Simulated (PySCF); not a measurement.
From one molecule to another.

First species: C6H10O2SSi.
InChI=1S/C6H10O2SSi/c1-5(9)6(8-2)10-4-3-7/h4,6H,10H2,1-2H3/t6-/m0/s1

Second species: C7H15NSi.
Atom-mapped SMILES: `[CH3:1][Si@@H:2]([CH2:3][C:4]#[N:5])[C:6]([CH3:7])([CH3:8])[CH3:9]` (hydrogens: H10, H11, H12 on C1; H13 on Si2; H14, H15 on C3; H16, H17, H18 on C7; H19, H20, H21 on C8; H22, H23, H24 on C9)

Levels: PBE0/pcSseg-1 for dipole moment, HOMO energy, LUMO energy and HOMO–LUMO gap; GFN2-xTB for rotational constant A and rotational constant C. Geometries: GFN2-xTB. All species are isolated and taken at one optimised geometry, non-relativistic unless stated. Electronic properties by PySCF.

Dipoles, sizes and rotational constants follow the conformer. The torsions of the flexible species, by atom-mapped SMILES:
- `[CH3:1][O:2][C@@H:3]([SiH2:4][CH:5]=[C:6]=[O:7])[C:8]([CH3:9])=[S:10]`: C1–O2–C3–Si4 160°, O2–C3–Si4–C5 -55°, C3–Si4–C5–C6 23°, O2–C3–C8–C9 -24°
- `[CH3:1][Si@@H:2]([CH2:3][C:4]#[N:5])[C:6]([CH3:7])([CH3:8])[CH3:9]`: C1–Si2–C3–C4 69°, C1–Si2–C6–C7 82°

| property | column X | column Y |
| --- | --- | --- |
| dipole moment | 1.61 D | 3.65 D |
| HOMO energy | -6.34 eV | -8.02 eV |
| LUMO energy | -2.11 eV | 0.74 eV |
| HOMO–LUMO gap | 4.23 eV | 8.76 eV |
| rotational constant A | 1.584 GHz | 1.675 GHz |
| rotational constant C | 0.517 GHz | 0.888 GHz |

Task: Which column belongs to which species?

Result: Column X is the first species and column Y the second. The first has 20 atoms and 92 electrons, the second 24 and 78.

Task: How does each property change from the first species to the second?

Result: dipole moment +2.04 D; HOMO energy -1.68 eV; LUMO energy +2.85 eV; HOMO–LUMO gap +4.53 eV; rotational constant A +0.091 GHz; rotational constant C +0.371 GHz.

On the first: The dipole matches unit charges of opposite sign 0.34 Å apart (1 e·Å = 4.8032 D). A dipole of 1.61 D is allowed in C1, and pure rotational transitions are dipole-allowed.

On the second: In atomic units the dipole is 1.44 e·bohr (1 au = 2.5417 D).

Of two timed runs behind this (PBE0/pcSseg-1 NMR shielding; inputs of 20 to 24 atoms), the shorter took 1.8 min of wall time and the longer 1.9 min, on one thread of Arm Neoverse N1. The hosts were shared with other jobs, which can slow a run.
